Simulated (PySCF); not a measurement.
Static polarisabilities and like-pair C6 coefficients by linear response at CAM-B3LYP/def2-SVPD (PySCF, frozen core in the response, non-relativistic, gas phase), PBE0-D3(BJ)/def2-SVP geometries, one conformer each; atomic units unless stated.

```json
{"label": "P", "species": "`O=C1C[C@@H]2C[C@@H](F)[C@H]1C2`", "α": "77.2", "C6": "2814"}
{"label": "Q", "species": "`O=C[C@@]12CC[C@@H]1C[C@@H]2F`", "α": "79.1", "C6": "2883"}
{"label": "R", "species": "`CCOC(=O)OC`", "α": "61.1", "C6": "1776"}
{"label": "S", "species": "`CCOCC(=O)O`", "α": "62.1", "C6": "1806"}
{"label": "T", "species": "`O=C1C[C@@H]2CC[C@H]1[C@H]2F`", "α": "77.2", "C6": "2813"}
{"label": "U", "species": "`COCC(C)(C)CF`", "α": "80.2", "C6": "3004"}
```

**Question.** Estimate the unlike-pair coefficients by the rule C6(AB) = 2·C6(AA)·C6(BB) / [C6(AA)·αB/αA + C6(BB)·αA/αB], and compare with the geometric mean, for PQ, PR, PT, PU, QR, QT, RT and RU.

**Answer.** 
| pair | combination rule | geometric mean | ratio |
| --- | --- | --- | --- |
| PQ | 2848 | 2848 | 1.000 |
| PR | 2236 | 2236 | 1.000 |
| PT | 2813 | 2813 | 1.000 |
| PU | 2907 | 2907 | 1.000 |
| QR | 2263 | 2263 | 1.000 |
| QT | 2847 | 2848 | 1.000 |
| RT | 2235 | 2235 | 1.000 |
| RU | 2310 | 2310 | 1.000 |

The rule is exact for one-pole polarisabilities and never exceeds the geometric mean; the two meet where both partners have the same effective excitation energy. These unlike-pair values are estimates, not computed integrals.

Cost: 6 timed runs behind this (TDDFT CAM-B3LYP/def2-SVPD; inputs of 15 to 21 atoms) took 63 s to 3 min of wall time each (median 1.9 min), on one thread (processor not recorded).
